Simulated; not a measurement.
Reactions of C2H9NOSi (`C[SiH2]OCN`).

Gas-phase electronic energies from the program, PBE0-D4/def2-TZVP geometries. CCSD(T)/CBS is the MP2 limit (def2-TZVPP, def2-QZVPP) plus CCSD(T) − MP2 in def2-TZVPP, frozen cores. This one scheme is used for every species, atoms too. For atomizations the MP2-based limit and the directly extrapolated one differ by several kJ/mol either way, and by 10 to 25 for some Ge, Se and Sn compounds, so smaller differences from it don't rank the levels. DFT in def2-TZVPP. No spin–orbit coupling; open shells (•) take unrestricted orbitals. Spin–orbit coupling would lower the free atoms: a little for C, O, Si. Elements past krypton have def2 core potentials. For Ge, Se, Sn outer-core shells are correlated without core-valence functions, so the limit isn't a true one: a few kJ/mol of doubt a bond, and 10 to 20 or more in all where bonds break to atoms. Scalar relativity is left out up to krypton. One conformer a species, not always the lowest.

```tsv
reaction	ωB97M-V (kcal/mol)	PBE-D4 (kcal/mol)
`C[SiH2]OCN` + `CCSS` → `C[SiH2]CSS` + `COCN`	29.6	26.8
`C[SiH2]OCN` + `[CH3][GeH2][CH2][AlH2]` → `NCO[SiH2][AlH2]` + `C[CH2][GeH2][CH3]`	15.9	11.7
`C[SiH2]OCN` → `NCOC[SiH3]`	42.6	39.8
`C[SiH2]OCN` → `CC(N)O[SiH3]`	3.3	3.6
`C[SiH2]OCN` + `C[SeH]` → `C[Se]CN` + `C[SiH2]O`	-9.8	-11.6
`C[SiH2]OCN` + `CC[N](C)[AlH2]` → `C[SiH2][N](C)[AlH2]` + `CCOCN`	5.6	5.5
`C[SiH2]OCN` → `[CH2]` (triplet) + `NCO[SiH3]`	112.1	112.7
`C[SiH2]OCN` + H₂O → `C[SiH2]OCO` + NH₃	-3.7	-3.3
`C[SiH2]OCN` + `[F][Sn]([F])([F])[SH]` → `C[S][Sn]([F])([F])[F]` + `NCO[SiH3]`	9.9	8.5
`C[SiH2]OCN` → 2 C• + 9 H• + N• + O• + Si•	1223.9	1235.7
```

Question: Give the CCSD(T)/CBS values in the same order. (An estimate is asked.)

Answer: The calculation gave: 30.5, 14.1, 43.4, 3.0, -11.3, 6.0, 111.4, -2.5, 9.4, 1220.9 kcal/mol.

Largest T1 diagnostic: 0.015, for `[F][Sn]([F])([F])[SH]`.

Wall times of runs on species here (3 to 15 atoms): PBE-D4/def2-TZVPP single point (22 runs), 0.25 to 4.2 s each; B97M-V/def2-TZVPP single point (14 runs), 0.55 to 19 s each; wB97M-V/def2-TZVPP single point (22 runs), 0.55 to 20 s each; MP2/def2-QZVPP single point (17 runs), 8.5 to 42 s each; PBE0-D4/def2-TZVP relaxation (22 runs), 0.8 s to 3.3 min each; PBE0-D4/def2-TZVP vibrational analysis (14 runs), 0.8 s to 3.5 min each. They ran on 2 to 4 threads of various AMD EPYC, Arm Neoverse and Intel Xeon processors (where recorded). Some hosts were shared, so the times are rough. The program was a development build.
